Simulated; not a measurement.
Basis-set extrapolation for CH8ClNOSi2, SMILES `CO[Si](N)([SiH3])Cl` (PBE0-D4/def2-TZVP geometry, frozen core, the Gaussian-basis code of the program). Multiplicity 1, RHF reference.

```tsv
	def2-TZVPP	def2-QZVPP
HF	-1209.443737	-1209.483205
MP2 correlation	-1.057283	-1.142269
CCSD(T) correlation	-1.166184	not run
```

Energies in hartree. Use E(X) = E(∞) + A·exp(−7.88·√X) for Hartree–Fock and E(X) = E(∞) + B·X^(−2.97) for correlation, with X = 3 and 4, and add CCSD(T) minus MP2 of the smaller set to the MP2 limit.

Task: What is the CCSD(T) energy at the basis-set limit?

Result: HF limit: -1209.483205 + (-0.039468) × 0.13774 = -1209.48864. MP2 limit: -1.142269 + (-0.084986) × 0.74074 = -1.20522. Higher-order term: -1.166184 − (-1.057283) = -0.10890. Total: -1210.80276 hartree, 506.3 kJ/mol below CCSD(T)/def2-TZVPP.

Wall times of runs on this molecule (14 atoms): PBE0-D4/def2-TZVPP single point, 1.8 s; PBE0-D4/def2-TZVP relaxation, 27 s. They ran on one NVIDIA H100 GPU, with 2 threads of AMD EPYC 7R13. The hosts and some GPUs were shared with other jobs. The program was a development build.
